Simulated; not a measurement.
`[InH2][CH2]N1[SiH2][SiH2]1`. Total charge 0; spin multiplicity 1. In takes the def2 core potential.

```csv
atom,x (Å),y (Å),z (Å)
In1,-1.379,-0.385,-1.879
C2,-0.069,1.054,-0.905
N3,0.312,0.287,0.274
Si4,-0.145,0.094,1.939
Si5,1.603,-0.730,0.836
H6,-0.685,-1.602,-2.891
H7,-3.033,-0.480,-1.385
H8,-0.573,1.978,-0.618
H9,0.810,1.313,-1.496
H10,-1.421,-0.623,2.213
H11,-0.081,1.311,2.795
H12,2.963,-0.123,0.875
H13,1.699,-2.093,0.244
```

**Question.** What are the harmonic wavenumbers in cm⁻¹ at PBE0-D4/def2-TZVP (finite differences of forces, unscaled)? (An estimate is asked.)

**Answer.** Computed: 40, 47, 98, 164, 231, 317, 414, 438, 479, 497, 542, 575, 608, 618, 647, 649, 704, 787, 798, 977, 983, 1143, 1228, 1238, 1465, 1795, 1796, 2192, 2197, 2199, 2204, 3066, 3127.

**Question.** Is this a minimum?

**Answer.** Yes, all 33 modes are real.

**Question.** Give the ideal-gas thermochemistry at 298.15 K and 1 bar (rigid rotor, harmonic oscillator; point group Cs, symmetry number 1).

**Answer.** Zero-point energy 204.9 kJ/mol; H(298) − E = 231.6 kJ/mol; entropy 408.6 J/(mol·K), of which translation 175.2, rotation 123.4, vibration 110.0; G(298) − E = 109.7 kJ/mol. Modes under 100 cm⁻¹ are hindered rotations or soft bends, so the harmonic entropy is rough.

**Question.** Rotational constants (cm⁻¹)?

**Answer.** 0.1248, 0.02481, 0.0232.

Wall times of runs on this molecule (13 atoms): PBE0-D4/def2-TZVP relaxation, 64 s; PBE0-D4/def2-TZVP vibrational analysis, 82 s. They ran on one NVIDIA H100 GPU, with 2 threads of AMD EPYC 7R13. The hosts and some GPUs were shared, so the times are rough. The program was a development build.
